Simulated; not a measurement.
Reactions of `C=C(O)OC=S`.

Program: an electronic-structure code. Geometries: PBE0-D4/def2-TZVP. ΔE: electronic, gas phase. CBS: MP2 limit from def2 TZ/QZ plus the TZ coupled-cluster correction, frozen cores. This one scheme is used for every species. DFT in def2-TZVPP. For Ga, Se outer-core shells are correlated without core-valence functions, which leaves a few kJ/mol of doubt a bond. Scalar relativity is left out up to krypton. Each species was taken in one conformer, which may not be the lowest. Close contacts that the SMILES don't draw, and that count in the energies: Ga···O 2.18 Å in `C=C(O)[Se][GaH2]`.

```
                                                           reaction  CCSD(T)/CBS(def2) (kJ/mol)
                            `C=C(O)OC=S` + H₂O → `C=C(O)O` + `OC=S`                         -10
                              `C=C(O)OC=S` + H₂ → `C=S` + `C=C(O)O`                           ?
         `C=C(O)OC=S` + `[GaH2][SeH]` → `C=C(O)[Se][GaH2]` + `OC=S`                         -16
`C=C(O)OC=S` + `O[SiH](F)[SiH3]` → `F[SiH]([SiH3])OC=S` + `C=C(O)O`                           1
```

(1) Fill in the missing values. (Estimate.)

Largest T1 diagnostic: 0.018, for `OC=S`.

Results:

(1) The program gave: `C=C(O)OC=S` + H₂ → `C=S` + `C=C(O)O`: -56.5 kJ/mol.

Wall times of runs on species here (2 to 11 atoms): PBE0-D4/def2-TZVPP single point (10 runs), 0.05 to 8.5 s each; PBE0-D4/def2-TZVP vibrational analysis (8 runs), 0.15 s to 5 min each. They ran on 2 to 4 threads of various AMD EPYC, Arm Neoverse and Intel Xeon processors (where recorded). Some hosts were shared with other jobs. The program was a development build.
